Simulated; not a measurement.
Results of a calculation; reference values are marked as such.
Kinetic energies: the exact non-interacting value of the Kohn-Sham orbitals and orbital-free approximations, as 100 (|E| - |E exact|)/|E exact|, negative where the magnitude is too small. Species: Be [He] 2s2; O+ [He] 2s2 2p3; Zn [Ar] 3d10 4s2. Code: a radial shooting solver on a logarithmic mesh with Libxc functionals. Model: non-relativistic Kohn-Sham, exchange-only PBE, spin-polarised, spherical densities, point nucleus. Every spin shell is full or empty, so the densities are truly spherical. Functionals are evaluated on that one density, not self-consistently.

| functional | Be | O+ | Zn |
|---|---|---|---|
| exact (hartree) | 14.5450 | 74.3108 | 1777.78 |
| Thomas-Fermi | -10.26 | -8.94 | -6.36 |
| TF + vW | +83.27 | +69.70 | +42.99 |
| TF + vW/5 | +8.45 | +6.79 | +3.51 |
| LC94 | +0.10 | +0.13 | -0.11 |
| revAPBEK | +0.94 | +0.81 | +0.22 |
| Perdew 92 | +0.16 | -0.18 | -0.86 |
| Thakkar | +0.35 | +0.17 | -0.55 |
| LKT | +54.27 | +43.34 | +23.33 |
| PG1 | +46.83 | +36.56 | +18.47 |
| DePristo-Kress | -1.39 | -0.62 | -0.19 |
| Ernzerhof | +2.22 | +1.18 | -0.49 |

Run times: 3 timed runs behind this needed 0.06 to 0.16 s of wall time each, on one thread (processor not recorded).
